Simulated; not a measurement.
Results of a calculation; reference values are marked as such.
Lr63+, configuration [Kr] 4d4. Level of theory: Dirac Kohn-Sham, PBE, spin-unpolarised, spherical densities, point nucleus; open shells are shared between the two j in proportion to 2j + 1 (a radial shooting solver on a logarithmic mesh with Libxc functionals).

Unscreened Slater integrals over Kohn-Sham orbitals (eV). Large and small components are both included.

\begin{tabular}{lr}
integral & value \\ \hline
F0(4d5/2,4d5/2) & 91.983 \\
F2(4d5/2,4d5/2) & 46.461 \\
F4(4d5/2,4d5/2) & 31.683 \\
F0(4d5/2,4d3/2) & 93.331 \\
F2(4d5/2,4d3/2) & 46.944 \\
G2(4d5/2,4d3/2) & 46.347 \\
G4(4d5/2,4d3/2) & 31.634 \\
F0(4d5/2,4p3/2) & 90.795 \\
F2(4d5/2,4p3/2) & 45.832 \\
G1(4d5/2,4p3/2) & 55.821 \\
G3(4d5/2,4p3/2) & 36.053 \\
F0(4d5/2,4p1/2) & 96.030 \\
G3(4d5/2,4p1/2) & 37.844 \\
F0(4d3/2,4d3/2) & 94.774 \\
F2(4d3/2,4d3/2) & 47.599 \\
F0(4d3/2,4p3/2) & 92.067 \\
F2(4d3/2,4p3/2) & 46.123 \\
G1(4d3/2,4p3/2) & 54.786 \\
G3(4d3/2,4p3/2) & 35.577 \\
F0(4d3/2,4p1/2) & 97.646 \\
G1(4d3/2,4p1/2) & 61.922 \\
F0(4p3/2,4p3/2) & 90.003 \\
F2(4p3/2,4p3/2) & 46.172 \\
F0(4p3/2,4p1/2) & 94.901 \\
G2(4p3/2,4p1/2) & 43.991 \\
F0(4p1/2,4p1/2) & 101.27 \\
\end{tabular}

Timing: the run behind this took 0.1 s (wall time) on one thread (processor not recorded).
